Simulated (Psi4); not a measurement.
Intended: H3Al, charge -1, doublet, geometry from GFN2-xTB (such geometries of metal compounds can be far from the true shape) (a state made from the parent by changing its charge; the spin is typed, not shown lowest) (a gas-phase anion, which may not be bound at this level), MP2/3-21G (Psi4).

Psi4 was given this input:
```
memory 2 GB

molecule mol {
-1 4
  Al   -0.129721   -0.014469    0.058364
  H     1.191334   -0.376228    1.036755
  H     0.289656    1.517910   -0.497727
  H     0.205379   -0.953579   -1.297764
}

set basis 3-21g
set reference uhf

energy('mp2')
print_variables()
```

What the program printed (banner, timings and long lists left out):

```
    SCF Algorithm Type (re)set to DF.

   => Loading Basis Set <=

    Name: 3-21G
    Role: ORBITAL
    Keyword: BASIS

         ---------------------------------------------------------
                                   SCF
               by Justin Turney, Rob Parrish, Andy Simmonett
                          and Daniel G. A. Smith
                              UHF Reference
         ---------------------------------------------------------

  ==> Geometry <==

    Molecular point group: c1
    Full point group: C1

    Geometry (in Angstrom), charge = -1, multiplicity = 4:

       Center              X                  Y                   Z               Mass
    ------------   -----------------  -----------------  -----------------  -----------------
         AL          -0.069714119474    -0.007776086227     0.031365932571    26.981538530000
         H            1.251340880526    -0.369535086227     1.009756932571     1.007825032230
         H            0.349662880526     1.524602913773    -0.524725067429     1.007825032230
         H            0.265385880526    -0.946886086227    -1.324762067429     1.007825032230

  Running in c1 symmetry.

  Rotational constants: A =      3.38159  B =      3.38159  C =      2.47605 [cm^-1]
  Rotational constants: A = 101377.54134  B = 101377.49872  C =  74230.05213 [MHz]
  Nuclear repulsion =   12.871609217273267

  Charge       = -1
  Multiplicity = 4
  Electrons    = 17
  Nalpha       = 10
  Nbeta        = 7

  ==> Algorithm <==

  SCF Algorithm Type is DF.
  DIIS enabled.
  MOM disabled.
  Fractional occupation disabled.
  Guess Type is SAD.
  Energy threshold   = 1.00e-08
  Density threshold  = 1.00e-08
  Integral threshold = 1.00e-12

  ==> Primary Basis <==

  Basis Set: 3-21G
    Blend: 3-21G
    Number of shells: 13
    Number of basis functions: 19
    Number of Cartesian functions: 19
    Spherical Harmonics?: false
    Max angular momentum: 1

   => Loading Basis Set <=

    Name: (3-21G AUX)
    Role: JKFIT
    Keyword: DF_BASIS_SCF

  ==> Integral Setup <==

  SCF_SUBTYPE=INCORE selected. In-core MEM_DF algorithm will be used.
  Using in-core AOs.

  ==> MemDFJK: Density-Fitted J/K Matrices <==

    J tasked:                   Yes
    K tasked:                   Yes
    wK tasked:                   No
    Algorithm:                 Core
    Schwarz Cutoff:           1E-12
    Mask sparsity (%):       0.0000
    Fitting Condition:        1E-10

   => Auxiliary Basis Set <=

  Basis Set: (3-21G AUX)
[...]
  @DF-UHF Final Energy:  -242.03886736473723
    Total Energy =                       -242.0388673647372286
[...]
 Magnitude           :                                                    1.4900179

 ------------------------------------------------------------------------------------

  //>>>>>>>>>>>>>>>>>>>>>>>>>>>>>>>>>>>//
  //               DFMP2               //
  //<<<<<<<<<<<<<<<<<<<<<<<<<<<<<<<<<<<//

   => Loading Basis Set <=

    Name: (3-21G AUX)
    Role: RIFIT
    Keyword: DF_BASIS_MP2

	 --------------------------------------------------------
	                          DF-MP2
	      2nd-Order Density-Fitted Moller-Plesset Theory

	        Rob Parrish, Justin Turney, Andy Simmonett,
	           Ed Hohenstein, and C. David Sherrill
	 --------------------------------------------------------

	 --------------------------------------------------------
	                 NBF =    19, NAUX =   104
	 --------------------------------------------------------
	   CLASS    FOCC     OCC    AOCC    AVIR     VIR    FVIR
	   ALPHA       0      10      10       9       9       0
	    BETA       0       7       7      12      12       0
	 --------------------------------------------------------

	-----------------------------------------------------------
	 ==================> DF-MP2 Energies <====================
	-----------------------------------------------------------
	 Reference Energy          =    -242.0388673647372286 [Eh]
	 Singles Energy            =      -0.0000000000000000 [Eh]
	 Same-Spin Energy          =      -0.0045665326411339 [Eh]
	 Opposite-Spin Energy      =      -0.0361926091102536 [Eh]
	 Correlation Energy        =      -0.0407591417513875 [Eh]
	 Total Energy              =    -242.0796265064886086 [Eh]
	-----------------------------------------------------------
	 ================> DF-SCS-MP2 Energies <==================
	-----------------------------------------------------------
	 SCS Same-Spin Scale       =       0.3333333333333333 [-]
	 SCS Opposite-Spin Scale   =       1.2000000000000000 [-]
	 SCS Same-Spin Energy      =      -0.0015221775470446 [Eh]
	 SCS Opposite-Spin Energy  =      -0.0434311309323043 [Eh]
	 SCS Correlation Energy    =      -0.0449533084793490 [Eh]
	 SCS Total Energy          =    -242.0838206732165645 [Eh]
	-----------------------------------------------------------

  Variable Map:
  ----------------------------------------------------------------------------
[...]
  Array Variable Map:
  ----------------------------------------------------------------------------
[...]
[...]
```

Problem. Why isn't this the intended calculation, and what should change?

Solution. The multiplicity was typed as 4. The run ends without an error, but with the wrong result: -242.07963 Eh against -242.31515 Eh for the correct input (147.8 kcal/mol). Signs: <S^2> 3.75 in place of 0.75; MP2 correlation energy -0.0408 Eh in place of -0.0481 Eh. Mend: -1 2.
```diff
 molecule mol {
--1 4
+-1 2
```
